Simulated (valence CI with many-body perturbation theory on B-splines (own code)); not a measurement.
Results of a calculation; reference values are marked as such.
## Pa⁶⁹⁺: what the settings do

Method: valence CI with perturbative core correlation (CI+MBPT): four valence electrons over a frozen Dirac-Fock core [Ar], a basis of 6 s, 6 p, 5 d, 5 f, 1 g functions for each j, with the one-electron correlation potential Σ1 (screened to all orders), the two-electron term Σ2, the three-electron term Σ3, Breit, model QED; selected single and double excitations, second order for the rest, scaled by the run's own slope (own B-spline code, finite nucleus).

The last digits are not significant, and no measured levels were compared; by estimate large intervals hold to a few tenths of a per cent, small ones and those within an open d or f shell to about a per cent. The list stops below the first excitations out of the core. Only levels of the ground parity were solved; by the run's estimate the other parity begins above the list, which can be wrong where configurations are misplaced.

The reference run has the lowest level (3d3/2^4) J=0 and an ionisation energy of 8412.44 eV. Its largest variational space holds 7334 state functions.

Levels are named by their leading jj configuration (3d3/2^4 stands for four electrons in 3d with j = 3/2), which in mixed levels can hold well under half, so a name can repeat and another be missing.

Changed runs:
A. Davidson tolerance 2e-05 → 0.0003
B. hole-hole ladder in Σ2 on → off
C. correlating orbitals by l 3 3 3 3 1 → 4 4 0 0 0
D. logarithmic knot step 0.27 → 0.8 (bad on purpose)

Excitation energies of the reference run in cm⁻¹, and shifts in cm⁻¹:

```csv
Level,Reference,A,B,C,D
(3d3/2^3 3d5/2) J=1,1464340,0,-5058,-1642,+42
(3d3/2^3 3d5/2) J=4,1577900,0,-7123,-978,+45
(3d3/2^3 3d5/2) J=2,1631760,0,-3582,-216,+43
(3d3/2^3 3d5/2) J=3,1662430,0,-4863,-112,+43
Ionisation energy (eV),8412.44,0,-1.10,-0.66,+0.033
```

No effect on these energies: A.

Timing: 5 timed runs behind this needed 9.2 to 14 s of wall time each (median 14 s), on one thread of Arm Neoverse V2. The hosts were shared with other jobs.
